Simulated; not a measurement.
Program: an electronic-structure code. Geometries: PBE0-D4/def2-TZVP. ΔE: electronic, gas phase. CCSD(T)/CBS is the MP2 limit (def2-TZVPP, def2-QZVPP) plus CCSD(T) − MP2 in def2-TZVPP, frozen cores. This one scheme is used for every species. DFT in def2-TZVPP. HSE06 is defined as in plane-wave codes. Scalar relativity is left out up to krypton. One conformer a species, not always the lowest.

`C[C](=S)[ZnH]` + `N=CO` → `O/C=[N]/[ZnH]` + `CC=S`  (ligand exchange at a Zn–C bond)

`C[C](=S)[ZnH]`:

```xyz
8

C     0.063   -0.572   -1.105
C    -0.215   -0.165    0.290
S    -1.152   -1.035    1.306
Zn    0.274    1.315    1.448
H    -0.260    0.221   -1.789
H     1.146   -0.661   -1.252
H    -0.424   -1.513   -1.375
H     0.569    2.410    2.477
```

`N=CO`:

Cartesian coordinates in Å:
```
N -0.772 -0.457 0.519
C 0.223 -0.126 -0.175
O 0.594 1.149 -0.321
H -0.905 -1.463 0.518
H 0.894 -0.785 -0.730
H -0.034 1.681 0.189
```

`O/C=[N]/[ZnH]`:

```xyz
7

O     0.436    0.761    1.878
C     0.348    0.575    0.544
N    -0.246   -0.392    0.023
Zn   -0.531   -0.907   -1.696
H    -0.038    0.018    2.280
H     0.875    1.401    0.050
H    -0.845   -1.455   -3.080
```

`CC=S`:

Cartesian coordinates in Å:
```
C -0.319 0.269 -0.529
C 0.335 -0.373 0.636
S 1.670 0.133 1.376
H -1.353 0.530 -0.275
H -0.383 -0.445 -1.358
H 0.216 1.161 -0.852
H -0.165 -1.275 1.001
```

```json
{"level": "B97M-V", "ΔE (kJ/mol)": "-28.7"}
{"level": "PBE0-D4", "ΔE (kJ/mol)": "-26.8"}
{"level": "revPBE", "ΔE (kJ/mol)": "-29.4"}
{"level": "HSE06", "ΔE (kJ/mol)": "-28.3"}
{"level": "CCSD(T)/def2-SVP", "ΔE (kJ/mol)": "-32.4"}
{"level": "SCS-MP2/def2-TZVPP", "ΔE (kJ/mol)": "-37.7"}
{"level": "HF/def2-QZVPP", "ΔE (kJ/mol)": "-38.9"}
{"level": "HF/CBS(def2)", "ΔE (kJ/mol)": "-39.0"}
```

(1) What does CCSD(T)/CBS give? (Best estimate.)

(2) What do rigid-rotor, harmonic-oscillator terms from PBE0-D4/def2-TZVP frequencies (298.15 K, 1 bar) make of the CCSD(T)/CBS value? (An estimate is asked.)

Largest T1 diagnostic among the species: 0.019.

Results:

(1) The program gave: -29.2 kJ/mol. The listed levels differ from it by 0.5, 2.4, -0.2, 0.9, -3.2, -8.5, -9.7, -9.8 kJ/mol.

(2) The calculation gave: ΔZPE = -1.5 kJ/mol, ΔH = -30.8 kJ/mol, ΔS = -1 J/(mol·K), ΔG = -30.5 kJ/mol.

At CCSD(T), def2-SVP lies −3.2 kJ/mol from the extrapolated value and def2-TZVPP −2.1 kJ/mol. The D4 term adds +3.2 kJ/mol with B3LYP and +1.7 kJ/mol with PBE0; it sums over pairs of atoms, weighted by their polarisabilities, and B3LYP, whose exchange is more repulsive, gets the larger term. Leaving LDA and LC-ωPBE aside and taking each functional with its dispersion term where it has one, the values, not all of them listed here, spread over 9.6 kJ/mol, from CAM-B3LYP-D4 to PBE-D4. LDA lies +3.0 kJ/mol from PBE without D4.

CCSD(T)/CBS has its own doubt, a few kJ/mol, so smaller differences from it don't rank the levels.

B3LYP here is the variant with VWN-RPA as its local correlation; programs differ in this.

Wall-clock times of runs on species here (6 to 8 atoms): CCSD(T)/def2-SVP single point (2 runs), 0.55 to 0.6 s each on 2 to 4 threads; PBE-D4/def2-TZVPP single point (4 runs), 0.9 to 2.5 s each on 2 to 4 threads; CAM-B3LYP-D4/def2-TZVPP single point (4 runs), 1 to 3.6 s each on 2 to 4 threads; MP2/def2-QZVPP single point, 7 s on 4 threads; PBE0-D4/def2-TZVP relaxation (4 runs), 6 to 31 s each on 2 to 4 threads; CCSD(T)/def2-QZVPP single point, 9.2 min on 2 threads. They ran on various Arm Neoverse and Intel Xeon processors. The hosts were shared, so the times are rough. The program was a development build.
